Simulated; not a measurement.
All-electron atom: Md+ in [Rn] 5f13 7s1. Calculated with a radial shooting solver on a logarithmic mesh with Libxc functionals: Dirac Kohn-Sham, B86b exchange with PBE correlation, spin-unpolarised, spherical densities, finite nucleus; open shells fill j = l - 1/2 first; Fermi nuclear charge, rms radius 5.89 fm (estimated from 0.836 A^(1/3) + 0.57 fm).

X-ray form factor f0, the Fourier transform of the density (f0(0) = 100):

| sin(theta)/lambda (1/angstrom) | f0 (electrons) |
|---|---|
| 0.05 | 98.823 |
| 0.1 | 95.704 |
| 0.15 | 91.444 |
| 0.2 | 86.667 |
| 0.25 | 81.757 |
| 0.3 | 76.966 |
| 0.4 | 68.302 |
| 0.5 | 61.122 |
| 0.6 | 55.249 |
| 0.8 | 46.273 |
| 1 | 39.700 |
| 1.25 | 33.456 |
| 1.5 | 28.434 |
| 2 | 20.770 |

Cost: the calculation behind this took 0.28 s on one thread (processor not recorded).
